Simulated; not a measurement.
Po XV, 70 electrons, occupied as [Xe] 4f14 5d2. All-electron calculation, non-relativistic Kohn-Sham, LDA (Slater exchange, Perdew-Wang correlation), spin-unpolarised, spherical densities, point nucleus; relativity is left out, which matters for an element this heavy. Program: a radial shooting solver on a logarithmic mesh with Libxc functionals.

Unscreened Slater integrals over Kohn-Sham orbitals (cm^-1).

integral    value
F0(5d,5d)  201260
F2(5d,5d)  108210
F4(5d,5d)   74444
F0(5d,5p)  210290
F2(5d,5p)  112660
G1(5d,5p)  142410
G3(5d,5p)   90663
F0(5d,5s)  213990
G2(5d,5s)  109870
F0(5d,4f)  252500
F2(5d,4f)   70911
F4(5d,4f)   35100
G1(5d,4f)   21221
G3(5d,4f)   22080
G5(5d,4f)   18371
F0(5p,5p)  221110
F2(5p,5p)  120380
F0(5p,5s)  225590
G1(5p,5s)  157300
F0(5p,4f)  272510
F2(5p,4f)   83682
G2(5p,4f)   26034
G4(5p,4f)   23903
F0(5s,5s)  230460
F0(5s,4f)  281750
G3(5s,4f)   27460
F0(4f,4f)  480870
F2(4f,4f)  245480
F4(4f,4f)  157870
F6(4f,4f)  114750

Derived for the open shells (J is the average intra-shell exchange parameter used in DFT+U). 5d: Racah B = F2/49 - 5 F4/441 = 1364 cm^-1, C = 35 F4/441 = 5908 cm^-1, C/B = 4.33, F4/F2 = 0.688, J = (F2 + F4)/14 = 13050 cm^-1.

Timing: the run behind this needed 0.11 s (wall time) on one thread (processor not recorded).
